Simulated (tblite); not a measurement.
Compound: C4H8FOS (doublet state).
Z-matrix (Å and degrees, GFN2-xTB geometry), rows numbered from 1:
```
C 
C   1  1.4632
F   2  1.3848  1  110.15
C   2  1.5368  1  112.29  3   121.02
S   4  1.8720  2  110.86  1   150.83
C   5  1.8423  4   96.94  2    76.03
O   5  1.4640  4  104.11  2   -32.52
H   1  1.0702  2  120.00  3   -11.98
H   1  1.0697  2  119.61  3   169.68
H   2  1.1087  1  112.46  3  -118.48
H   4  1.0879  2  109.78  1    34.66
H   4  1.0867  2  111.27  1   -87.27
H   6  1.0838  5  108.21  4    67.65
H   6  1.0833  5  110.41  4   -54.20
H   6  1.0853  5  107.12  4  -173.76
```

Computed values, GFN2-xTB/tblite, gas phase, harmonic and unscaled. Against measured fundamentals such values can be off by several per cent, at times by over 20. One conformer, not necessarily the lowest. Open shells enter through the occupations alone, without spin polarisation, and single modes of such species can be off by tens of per cent.

Harmonic wavenumbers (cm⁻¹): 59.8, 83.7, 144.3, 167.4, 181.0, 233.9, 307.4, 327.1, 375.5, 426.4, 472.4, 492.8, 652.8, 673.1, 788.6, 861.4, 891.6, 902.8, 966.9, 1020.7, 1100.2, 1126.5, 1138.6, 1176.7, 1244.2, 1274.1, 1292.4, 1363.3, 1407.6, 1433.7, 1452.4, 2765.5, 3022.5, 3032.6, 3058.4, 3069.8, 3085.4, 3160.4, 3215.5.

A = 3642, B = 1473, C = 1271 MHz; mass 123.028 u (most abundant isotopes); point group C1, symmetry number 1; spin multiplicity 2.

What is the zero-point energy?

½Σν̃ = 24225 cm⁻¹ = 289.79 kJ/mol.

What is S at 273.15 K and 1 bar for an ideal gas of classical rigid rotors and harmonic oscillators?

Translation 167.05, rotation 117.09, vibration 97.50, spin (R ln 2) 5.76: S = 387.4 J/(mol K).

And Cp and H(273.15 K) − H(0)?

Cp = 137.37 J/(mol K), of which vibrations give 104.11 (their classical limit is 39 R = 324.3); H(273.15 K) − H(0) = 23.65 kJ/mol without the zero-point energy, 14.57 from vibrations.

What must be added to the electronic energy to get the Gibbs energy at 273.15 K and 1 bar?

ZPE + [H(273.15 K) − H(0)] − T·S = 289.79 + 23.65 − 105.82 = 207.62 kJ/mol.

How do the functions run with temperature in this model?

```json
{"T (K)": "100", "S (J/(mol K))": "285.1", "Cp (J/(mol K))": "74.3", "H − H(0) (kJ/mol)": "5.12", "G − H(0) (kJ/mol)": "-23.38", "ln q(vib)": "1.28"}
{"T (K)": "200", "S (J/(mol K))": "348.7", "Cp (J/(mol K))": "112.2", "H − H(0) (kJ/mol)": "14.52", "G − H(0) (kJ/mol)": "-55.22", "ln q(vib)": "3.59"}
{"T (K)": "300", "S (J/(mol K))": "400.7", "Cp (J/(mol K))": "146.4", "H − H(0) (kJ/mol)": "27.46", "G − H(0) (kJ/mol)": "-92.75", "ln q(vib)": "5.94"}
{"T (K)": "500", "S (J/(mol K))": "489.6", "Cp (J/(mol K))": "202.8", "H − H(0) (kJ/mol)": "62.73", "G − H(0) (kJ/mol)": "-182.05", "ln q(vib)": "10.50"}
{"T (K)": "800", "S (J/(mol K))": "597.1", "Cp (J/(mol K))": "254.0", "H − H(0) (kJ/mol)": "131.99", "G − H(0) (kJ/mol)": "-345.71", "ln q(vib)": "16.81"}
{"T (K)": "1000", "S (J/(mol K))": "656.3", "Cp (J/(mol K))": "276.2", "H − H(0) (kJ/mol)": "185.12", "G − H(0) (kJ/mol)": "-471.19", "ln q(vib)": "20.61"}
```

q(vib) and H(0) count from the zero-point level.

Hindered rotation and anharmonicity are outside this model. Other conformers, if any are populated, would add a mixing term that is left out. The structure is chiral; the term R ln 2 for an equal mix with its mirror image is left out.

The GFN2-xTB harmonic vibrations run behind this (15 atoms in its input) took 0.33 s (wall time) on one thread of Arm Neoverse V2. The host was shared with other jobs.
